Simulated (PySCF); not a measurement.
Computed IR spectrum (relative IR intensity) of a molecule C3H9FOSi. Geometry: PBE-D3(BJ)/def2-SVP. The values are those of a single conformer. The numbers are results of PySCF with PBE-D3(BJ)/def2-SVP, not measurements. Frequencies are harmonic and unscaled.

Lines under 2 % of the strongest are left out, and lines within 2 cm⁻¹ are merged.

```
ν (cm⁻¹)  relative intensity
--------  ------------------
123                      2.6
171                      2.1
224                      6.0
271                      2.2
335                      2.7
590                      5.4
691                      5.1
730                      3.1
743                       23
813                       40
851                      100
870                       77
1018                      34
1119                      90
1171                      60
1190                     3.1
1213                      24
1404                     2.2
1421                     2.4
1424                     2.4
1429                     6.4
2195                      72
2907                      38
2942                      15
2973                      25
2977                     4.3
3002                      13
3031                      18
```

Task: Which molecule gave these data?
A. C[Si@H](F)CCO
B. CC[C@H](O)[SiH2]F
C. CO[Si@@H](C)CF
D. OC[C@H](F)C[SiH3]

Result: C, CO[Si@@H](C)CF
